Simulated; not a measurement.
Si3+, 11 electrons, occupied as [He] 2s2 2p4 3s1 3p2 (not the ground configuration). All-electron calculation, non-relativistic Kohn-Sham, r2SCAN, spin-polarised, spherical densities, point nucleus; open shells are filled with parallel spins first; meta-GGA in the generalised Kohn-Sham scheme. Program: a radial shooting solver on a logarithmic mesh with Libxc functionals.

Local quantities along the radius. ELF = 1/(1 + alpha^2) is the electron localisation function; alpha = (tau - tau_W)/tau_unif compares the Pauli kinetic energy density with that of the uniform gas (summed over spins); s = |grad rho|/(2 (3 pi^2)^(1/3) rho^(4/3)) is the reduced gradient.

| r (bohr) | ELF | alpha | s |
|---|---|---|---|
| 0.004521 | 1.000 | 0.007191 | 0.3891 |
| 0.005097 | 1.000 | 0.007348 | 0.3912 |
| 0.005701 | 1.000 | 0.007518 | 0.3934 |
| 0.006428 | 1.000 | 0.007727 | 0.3960 |
| 0.007247 | 1.000 | 0.007970 | 0.3990 |
| 0.008106 | 1.000 | 0.008233 | 0.4022 |
| 0.00914 | 1.000 | 0.008562 | 0.4060 |
| 0.01022 | 1.000 | 0.008922 | 0.4101 |
| 0.01153 | 1.000 | 0.009375 | 0.4150 |
| 0.013 | 1.000 | 0.009916 | 0.4206 |
| 0.01454 | 1.000 | 0.01052 | 0.4265 |
| 0.01639 | 1.000 | 0.01129 | 0.4338 |
| 0.01833 | 1.000 | 0.01217 | 0.4415 |
| 0.02067 | 1.000 | 0.01331 | 0.4510 |
| 0.0233 | 1.000 | 0.01474 | 0.4618 |
| 0.02607 | 1.000 | 0.01640 | 0.4734 |
| 0.02939 | 1.000 | 0.01866 | 0.4877 |
| 0.03287 | 1.000 | 0.02137 | 0.5031 |
| 0.03706 | 0.999 | 0.02517 | 0.5221 |
| 0.04179 | 0.999 | 0.03029 | 0.5442 |
| 0.04674 | 0.999 | 0.03678 | 0.5681 |
| 0.0527 | 0.998 | 0.04647 | 0.5978 |
| 0.05895 | 0.996 | 0.05935 | 0.6300 |
| 0.06646 | 0.994 | 0.07956 | 0.6700 |
| 0.07494 | 0.988 | 0.1104 | 0.7162 |
| 0.08382 | 0.977 | 0.1549 | 0.7651 |
| 0.0945 | 0.950 | 0.2303 | 0.8227 |
| 0.1057 | 0.895 | 0.3432 | 0.8785 |
| 0.1192 | 0.776 | 0.5372 | 0.9329 |
| 0.1344 | 0.585 | 0.8416 | 0.9664 |
| 0.1503 | 0.395 | 1.238 | 0.9565 |
| 0.1695 | 0.255 | 1.710 | 0.8762 |
| 0.1911 | 0.198 | 2.011 | 0.7209 |
| 0.2137 | 0.208 | 1.952 | 0.5483 |
| 0.241 | 0.287 | 1.577 | 0.3983 |
| 0.2695 | 0.426 | 1.161 | 0.3289 |
| 0.3039 | 0.601 | 0.8143 | 0.3244 |
| 0.3426 | 0.737 | 0.5970 | 0.3687 |
| 0.3832 | 0.812 | 0.4818 | 0.4365 |
| 0.4321 | 0.850 | 0.4197 | 0.5293 |
| 0.4833 | 0.859 | 0.4047 | 0.6347 |
| 0.5449 | 0.840 | 0.4370 | 0.7706 |
| 0.6144 | 0.768 | 0.5503 | 0.9329 |
| 0.6872 | 0.604 | 0.8099 | 1.099 |
| 0.7748 | 0.327 | 1.435 | 1.244 |
| 0.8667 | 0.156 | 2.326 | 1.235 |
| 0.9771 | 0.123 | 2.668 | 0.9639 |
| 1.102 | 0.235 | 1.805 | 0.5994 |
| 1.232 | 0.519 | 0.9618 | 0.4397 |
| 1.389 | 0.758 | 0.5654 | 0.4934 |
| 1.554 | 0.849 | 0.4220 | 0.6410 |
| 1.752 | 0.874 | 0.3793 | 0.8676 |
| 1.976 | 0.861 | 0.4016 | 1.170 |
| 2.21 | 0.816 | 0.4742 | 1.554 |
| 2.491 | 0.716 | 0.6299 | 2.147 |
| 2.787 | 0.550 | 0.9044 | 2.986 |
| 3.142 | 0.311 | 1.487 | 4.420 |
| 3.543 | 0.115 | 2.775 | 6.860 |
| 3.963 | 0.031 | 5.565 | 10.86 |
| 4.468 | 0.006 | 13.35 | 18.88 |
| 4.997 | 0.001 | 34.47 | 33.75 |
| 5.634 | 0.000 | 111.4 | 68.03 |

On this mesh the ELF has minima near r = 0.19, 0.98 bohr, which separate the shells, and maxima near 0.48 (0.86), 1.8 (0.87).

Time and hardware: the run behind this took 0.12 s (wall time) on one thread of Intel Xeon Platinum 8259CL. The host was shared with other jobs, which can slow a run.
